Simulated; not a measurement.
Born–Oppenheimer molecular dynamics of CH$_{4}$NSe (7 atoms, charge -1, multiplicity 1). It starts at the highest image of a converged band. Of that band: The profile has 2 maxima (images 2, 7) with wells between them (image 4): this band takes more than one step, which may be the mechanism or a detour left from its start path. Neighbouring images differ by up to 2.4 eV, so the band resolves the path poorly. A vibrational analysis at the climbing image gives one clearly imaginary mode, 335i cm⁻¹: a first-order saddle point.

Computed with RKS PBE0-D4/def2-SVP.

```yaml
ensemble: NVE (velocity Verlet)
time_step: 0.5 fs
steps_asked: 200
starting_velocities_drawn_for: 300 K
seed: 7787
```

Frames 1 fs apart, positions in Å.

Velocities at 85.0 fs (Å/ps):

```
N -4.10 4.83 -9.71
C 3.91 -5.44 5.05
Se 1.12 -0.13 1.56
H -51.48 24.00 14.88
H -48.63 4.80 -22.43
H 43.47 -13.54 19.39
H -21.12 -7.26 -59.03
```

```xyz
7
Properties=species:S:1:pos:R:3 time_fs=85.0 energy_less_start_eV=-0.629 T=1274
N -1.185 0.541 -1.778
C 1.350 0.338 1.421
Se 1.165 -1.484 1.351
H -0.454 1.068 -1.272
H -1.554 0.006 -0.963
H 1.324 0.612 2.550
H -1.917 1.271 -1.917
7
Properties=species:S:1:pos:R:3 time_fs=86.0 energy_less_start_eV=-0.599 T=1227
N -1.190 0.546 -1.787
C 1.353 0.333 1.426
Se 1.167 -1.484 1.353
H -0.505 1.091 -1.258
H -1.601 0.011 -0.989
H 1.368 0.597 2.566
H -1.936 1.261 -1.976
7
Properties=species:S:1:pos:R:3 time_fs=87.0 energy_less_start_eV=-0.581 T=1201
N -1.195 0.551 -1.796
C 1.357 0.328 1.432
Se 1.168 -1.484 1.354
H -0.551 1.114 -1.245
H -1.646 0.018 -1.022
H 1.411 0.580 2.574
H -1.948 1.244 -2.033
7
Properties=species:S:1:pos:R:3 time_fs=88.0 energy_less_start_eV=-0.580 T=1198
N -1.202 0.557 -1.804
C 1.361 0.323 1.438
Se 1.169 -1.484 1.356
H -0.592 1.138 -1.232
H -1.686 0.025 -1.061
H 1.455 0.560 2.575
H -1.954 1.222 -2.089
7
Properties=species:S:1:pos:R:3 time_fs=89.0 energy_less_start_eV=-0.578 T=1195
N -1.209 0.563 -1.813
C 1.364 0.318 1.445
Se 1.170 -1.484 1.357
H -0.628 1.162 -1.217
H -1.723 0.032 -1.104
H 1.498 0.538 2.569
H -1.954 1.196 -2.143
7
Properties=species:S:1:pos:R:3 time_fs=90.0 energy_less_start_eV=-0.561 T=1168
N -1.216 0.569 -1.821
C 1.368 0.314 1.452
Se 1.171 -1.485 1.359
H -0.661 1.185 -1.203
H -1.757 0.036 -1.147
H 1.542 0.515 2.558
H -1.951 1.169 -2.198
7
Properties=species:S:1:pos:R:3 time_fs=91.0 energy_less_start_eV=-0.533 T=1125
N -1.224 0.576 -1.829
C 1.371 0.310 1.460
Se 1.172 -1.485 1.361
H -0.695 1.204 -1.192
H -1.790 0.034 -1.187
H 1.585 0.493 2.546
H -1.947 1.146 -2.255
7
Properties=species:S:1:pos:R:3 time_fs=92.0 energy_less_start_eV=-0.509 T=1089
N -1.232 0.582 -1.837
C 1.375 0.307 1.466
Se 1.173 -1.485 1.362
H -0.730 1.219 -1.185
H -1.821 0.028 -1.224
H 1.629 0.471 2.537
H -1.943 1.128 -2.314
7
Properties=species:S:1:pos:R:3 time_fs=93.0 energy_less_start_eV=-0.494 T=1065
N -1.240 0.589 -1.845
C 1.378 0.304 1.473
Se 1.174 -1.485 1.364
H -0.768 1.228 -1.182
H -1.850 0.017 -1.256
H 1.675 0.451 2.532
H -1.939 1.115 -2.375
7
Properties=species:S:1:pos:R:3 time_fs=94.0 energy_less_start_eV=-0.476 T=1037
N -1.247 0.596 -1.852
C 1.381 0.301 1.479
Se 1.175 -1.486 1.365
H -0.808 1.235 -1.183
H -1.875 0.004 -1.288
H 1.723 0.434 2.533
H -1.932 1.107 -2.435
7
Properties=species:S:1:pos:R:3 time_fs=95.0 energy_less_start_eV=-0.453 T=1002
N -1.256 0.603 -1.860
C 1.383 0.299 1.485
Se 1.177 -1.486 1.367
H -0.848 1.241 -1.185
H -1.893 -0.008 -1.319
H 1.773 0.418 2.537
H -1.919 1.100 -2.492
7
Properties=species:S:1:pos:R:3 time_fs=96.0 energy_less_start_eV=-0.434 T=972
N -1.266 0.610 -1.868
C 1.386 0.297 1.491
Se 1.177 -1.487 1.368
H -0.888 1.248 -1.186
H -1.905 -0.017 -1.351
H 1.823 0.406 2.542
H -1.900 1.093 -2.542
```

Of the whole run (100 fs, mean temperature of the second half 1343 K): The conserved energy stayed within 0.1 meV per atom of its start (net change 0.083 meV per atom), so the integration is sound. The system heated up, since it started high on the potential surface and ran downhill. A run of 0.1 ps of so small a system gives no equilibrium averages. The orbitals stay closed-shell, which can raise the energy where a bond breaks towards radicals; this wasn't checked here. Limits of this set-up: an anion without diffuse functions, the dipole of an ion depends on the origin.

Run time: 4.9 min on 1 thread of Intel(R) Xeon(R) 6975P-C (Granite Rapids), with other jobs on the host, peak memory 0.2 GiB.
